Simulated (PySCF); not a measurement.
Order these species by their calculated properties.

Species are written as SMILES; each is one conformer at its optimised geometry, gas phase, non-relativistic unless stated. Electronic properties by PySCF.

Dipoles, sizes and rotational constants follow the conformer. The torsions of the flexible species, by atom-mapped SMILES:
- `[Cl:1][CH2:2][CH:3]1[CH2:4][CH2:5]1`: Cl1–C2–C3–C4 151°
- `[CH3:1][CH2:2][C:3]([C:4]#[N:5])([C:6]#[N:7])[CH2:8][CH3:9]`: C1–C2–C3–C4 59°, C2–C3–C8–C9 180°
- `[CH2:1]=[CH:2][CH2:3][P@@:4]([CH3:5])(=[O:6])[CH:7]=[CH2:8]`: C1–C2–C3–P4 115°, C2–C3–P4–C5 -65°, C3–P4–C7–C8 -123°
- `[CH3:1][Si:2]([CH3:3])([CH3:4])[OH:5]`: H–O5–Si2–C1 -60°
- `[CH2:1]=[N:2][CH2:3][C:4](=[CH2:5])[C:6](=[CH2:7])[N:8]=[CH2:9]`: C1–N2–C3–C4 -115°, N2–C3–C4–C5 118°, C3–C4–C6–C7 -1°, C4–C6–N8–C9 -134°
- `[CH3:1][S:2][Si@@H:3]([Cl:4])[CH2:5][CH2:6][CH2:7][SiH3:8]`: C1–S2–Si3–Cl4 50°, S2–Si3–C5–C6 176°, Si3–C5–C6–C7 180°, C5–C6–C7–Si8 179°
- `[CH2:1]=[CH:2][c:3]1[c:4]([CH3:5])[cH:6][n:7][n:8]1[CH3:9]`: C1–C2–C3–C4 -4°
- `[CH2:1]=[CH:2][O:3][Si@@H:4]([OH:5])[C@@H:6]1[CH2:7][CH2:8][NH:9]1`: C1–C2–O3–Si4 -6°, C2–O3–Si4–O5 56°, O3–Si4–C6–C7 -62°, H–O5–Si4–O3 149°
- `[CH3:1][P:2]([CH3:3])[P:4]([F:5])[F:6]`: C1–P2–P4–F5 83°
- `[CH3:1][C:2]([CH3:3])([CH3:4])[Si@H:5]([Cl:6])[S:7][SiH3:8]`: C1–C2–Si5–Cl6 -179°, C2–Si5–S7–Si8 170°

The conformers of `CC1=C(C)C[PH](=O)C1` and `N#C[C@@H]1C[C@H](O[SiH3])[SiH2][SiH2]1` aren't listed.

Question: Rank by smallest rotational constant, lowest first (GFN2-xTB).
A. `ClCC1CC1`
B. `N#CC(CC)(C#N)CC`
C. `C=CC[P@@](C)(=O)C=C`
D. `C[Si](C)(C)O`

Answer: C (1.012 GHz), B (1.211 GHz), A (1.901 GHz), D (3.018 GHz).

Question: Rank by dipole moment, lowest first (PBE0/pcSseg-1 at GFN2-xTB geometries).
A. `CCC(C#N)(C#N)CC`
B. `C=CC[P@@](C)(=O)C=C`
C. `c1nn(C)c(c1C)C=C`
D. `C=CO[Si@@H](O)[C@@H]1CCN1`
E. `C=NCC(=C)C(=C)N=C`
F. `CS[Si@@H](Cl)CCC[SiH3]`
G. `ClCC1CC1`

Answer: F (0.74 D), E (1.35 D), C (1.95 D), G (2.24 D), D (2.49 D), B (3.64 D), A (4.42 D).

Question: Rank by HOMO–LUMO gap, highest first (PBE0/pcSseg-1 at GFN2-xTB geometries).
A. `C1CCNC1`
B. `ClCC1CC1`
C. `CP(C)P(F)F`
D. `C1(=C(C[PH](C1)=O)C)C`
E. `C=NCC(=C)C(=C)N=C`
F. `C=CC[P@@](C)(=O)C=C`

Answer: B (9.12 eV), A (7.74 eV), D (7.33 eV), F (6.66 eV), C (6.06 eV), E (5.41 eV).

Question: Rank by HOMO energy, lowest first (PBE0/pcSseg-1 at GFN2-xTB geometries).
A. `CC1=C(C)C[PH](=O)C1`
B. `C=CC[P@@](C)(=O)C=C`
C. `CCC(C#N)(C#N)CC`
D. `N#C[C@@H]1C[C@H](O[SiH3])[SiH2][SiH2]1`
E. `CP(P(F)F)C`
F. `CC(C)(C)[Si@H](Cl)S[SiH3]`
G. `C=CO[Si@@H](O)[C@@H]1CCN1`

Answer: C (-9.63 eV), D (-7.87 eV), F (-7.44 eV), B (-7.27 eV), A (-7.06 eV), E (-6.89 eV), G (-6.51 eV).

Question: By how much do the two ends of that ranking differ?

Answer: By 3.12 eV, between `C=CO[Si@@H](O)[C@@H]1CCN1` and `CCC(C#N)(C#N)CC`.

Time and hardware: 13 timed runs behind this (PBE0/pcSseg-1 NMR shielding; inputs of 12 to 21 atoms) took 9.4 s to 2.2 min of wall time each (median 48 s), on one thread of various AMD EPYC, Arm Neoverse and Intel Xeon processors (where recorded). Some hosts were shared with other jobs, which can slow a run.
